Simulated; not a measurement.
A geometry optimisation was started from the structure below. [C3H9SiTe]+ (intended: bonds 9 C–H, 3 C–Si, 1 Si–Te), positions of Si2 and C4 exchanged.

```xyz
14

C     -0.3129     1.8023    -0.4254
Si    -1.4480    -1.0797     0.5189
C      1.5702    -0.8232    -0.6259
C      0.0668     0.0323     0.1828
Te     0.9686     0.5121     2.7030
H     -0.6926     1.7697    -1.4431
H     -1.0662     2.2875     0.1913
H      0.5774     2.4281    -0.4265
H      2.4973    -0.2816    -0.4463
H      1.6963    -1.8407    -0.2578
H      1.4266    -0.8796    -1.7031
H     -1.8659    -1.4291    -0.4220
H     -1.1857    -1.9568     1.1073
H     -2.2321    -0.5412     1.0468
```
Charge +1, spin multiplicity 1.

Method: PBE0/def2-TZVP with def2 ECPs, restricted.

After 39 energy evaluations the energy has fallen by 323.3 kcal/mol and it rearranges, SMILES C[C+](C)[Te][SiH3]. Against the start: No longer counted as bonds: Si2–C4 (1.91 → 3.54 Å). Newly counted as bonds: C1–C4 (1.91 → 1.47 Å), Si2–Te5 (3.63 → 2.57 Å), C3–C4 (1.91 → 1.47 Å), C4–Te5 (2.72 → 2.00 Å). The end point (C1): minimum.

Final geometry:
Distances (Å): C1–C4 1.471, C1–H6 1.101, C1–H7 1.088, C1–H8 1.095, Si2–Te5 2.568, Si2–H12 1.478, Si2–H13 1.477, Si2–H14 1.479, C3–C4 1.474, C3–H9 1.099, C3–H10 1.089, C3–H11 1.097, C4–Te5 2.001; angles (°): C4–C1–H6 107.6, C4–C1–H7 114.8, C4–C1–H8 110.4, H6–C1–H7 108.0, H6–C1–H8 105.7, H7–C1–H8 109.9, Te5–Si2–H12 106.6, Te5–Si2–H13 101.4, Te5–Si2–H14 106.3, H12–Si2–H13 114.0, H12–Si2–H14 113.3, H13–Si2–H14 113.9, C4–C3–H9 108.3, C4–C3–H10 114.7, C4–C3–H11 109.6, H9–C3–H10 108.8, H9–C3–H11 105.4, H10–C3–H11 109.7, C1–C4–C3 117.8, C1–C4–Te5 124.8, C3–C4–Te5 117.4, Si2–Te5–C4 100.9.

Bonds are judged by distance (1.2 times the sum of covalent radii, 1.32 for bridging hydrogen, 1.5 where pieces are held stiffly; atoms across a flat four-ring of two O, N, S or halogen bridges, and doubly bridged s-block atoms, are not joined).
